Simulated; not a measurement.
A set of 12 reactions (ligand exchange), with CCSD(T)/CBS values in kJ/mol:

| reaction | ΔE |
| --- | --- |
| `BBC[SiH3]` + HBr → `BBBr` + `C[SiH3]` | -73.1 |
| `[F][Hf]([F])([F])[Br]` + H–F → `[F][Hf]([F])([F])[F]` + HBr | -12.4 |
| `B[NH][AlH][Cl]` + `OBS` → `SB[O][AlH][Cl]` + `BN` | -69.8 |
| `C=C([SiH3])[SiH2][SiH3]` + HCl → `[SiH3][SiH2]Cl` + `C=C[SiH3]` | -85.0 |
| `CO[SiH](O)[SiH](O)O` + HCl → `CO[Si@@H](O)[Si@@H](O)Cl` + H₂O | -9.6 |
| `BCS[SiH](F)Cl` + `N[SiH]([SiH3])S` → `BN[SiH]([SiH3])S` + `CS[SiH](F)Cl` | -118.5 |
| `B[SiH2][InH2]` + HCl → `B[SiH2]Cl` + `[InH3]` | -28.8 |
| `OB(F)O[SiH3]` + `CB1CN1` → `CB1CN1[SiH3]` + `OB(O)F` | 14.9 |
| `CB(N)C=[Se]` + `O[SiH3]` → `CB(N)O[SiH3]` + `C=[Se]` | -96.8 |
| `N[SiH2][SnH3]` + `[SiH3]S` → `N[SiH2]S[SiH3]` + `[SnH4]` | -51.0 |
| `FB1BC1` + HI → `IB1BC1` + H–F | 48.2 |
| `[AlH2][CH2]OCS` + CH₃NH₂ → `C[NH][AlH2]` + `COCS` | -117.5 |

Isolated molecules relaxed with PBE0-D4/def2-TZVP; ΔE leaves out vibrations. CBS: MP2 limit from def2 TZ/QZ plus the TZ coupled-cluster correction, frozen cores. This one scheme is used for every species. Functionals use def2-TZVPP. B3LYP here is the variant with VWN-RPA as its local correlation; programs differ in this. Elements past krypton have def2 core potentials. For Br, Hf, I, In, Se, Sn outer-core shells are correlated without core-valence functions, which leaves a few kJ/mol of doubt a bond. Scalar relativity is left out up to krypton. Each species was taken in one conformer, which may not be the lowest. Close contacts that the SMILES don't draw, and that count in the energies: H···Al 1.99 Å in `B[NH][AlH][Cl]`; S···B 2.11 Å in `BCS[SiH](F)Cl`; H···B 1.43 Å in `IB1BC1`.

(1) Give the mean, mean absolute and largest difference (level minus CCSD(T)/CBS, kJ/mol) for: PBE-D4, ωB97M-V, B2PLYP, PBE, PBE0, B3LYP, MP2/def2-TZVPP, SCS-MP2/def2-TZVPP, CCSD/def2-TZVPP, CCSD(T)/def2-TZVPP, SCS-MP2/def2-QZVPP, HF/CBS(def2), MP2/CBS(def2), CCSD/CBS(def2). (Best estimate.)

The largest T1 diagnostic in the set is 0.016, for `[F][Hf]([F])([F])[F]` (customary mark 0.02).

CCSD(T)/CBS is a level of theory with its own doubt, and the functionals carry their triple-zeta basis error, so these figures describe this set and don't rank the functionals.

## Answers

(1) The calculation gave: 
```
             level   mean  mean absolute  largest
            PBE-D4    5.0            8.3     23.2
           ωB97M-V   -0.5            5.1     17.5
            B2PLYP   -2.8            6.6     16.4
               PBE    4.4            7.8     20.4
              PBE0    1.7            4.0      8.6
             B3LYP   -2.8            9.7     28.0
    MP2/def2-TZVPP   -1.0            3.7     -9.2
SCS-MP2/def2-TZVPP   -3.3            4.3    -13.1
   CCSD/def2-TZVPP   -1.9            4.9    -13.7
CCSD(T)/def2-TZVPP    0.1            2.7      6.5
SCS-MP2/def2-QZVPP   -3.5            3.9    -13.2
      HF/CBS(def2)  -14.6           22.2    -83.2
     MP2/CBS(def2)   -1.1            4.6    -15.7
    CCSD/CBS(def2)   -2.0            3.3    -12.3
```

Wall-clock times of runs on species here (2 to 15 atoms): PBE-D4/def2-TZVPP single point (44 runs), 0.2 to 9.5 s each on 2 to 4 threads, plus one NVIDIA H100 GPU for 3 of the runs; CCSD(T)/def2-QZVPP single point (10 runs), 0.75 to 33 s each on 2 to 4 threads, plus one NVIDIA H100 GPU for 2 of the runs; B97M-V/def2-TZVPP single point (35 runs), 0.45 to 19 s each on 2 to 4 threads; MP2/def2-QZVPP single point (33 runs), 4.2 to 44 s each on 2 to 4 threads, plus one NVIDIA H100 GPU for 3 of the runs; PBE0-D4/def2-TZVP relaxation (44 runs), 0.65 to 94 s each on 2 to 4 threads, plus one NVIDIA H100 GPU for 3 of the runs; PBE0-D4/def2-TZVP vibrational analysis (35 runs), 0.8 s to 4.2 min each on 2 to 4 threads. They ran on various AMD EPYC, Arm Neoverse and Intel Xeon processors (where recorded). Some hosts and some GPUs were shared, so the times are rough. The program was a development build.
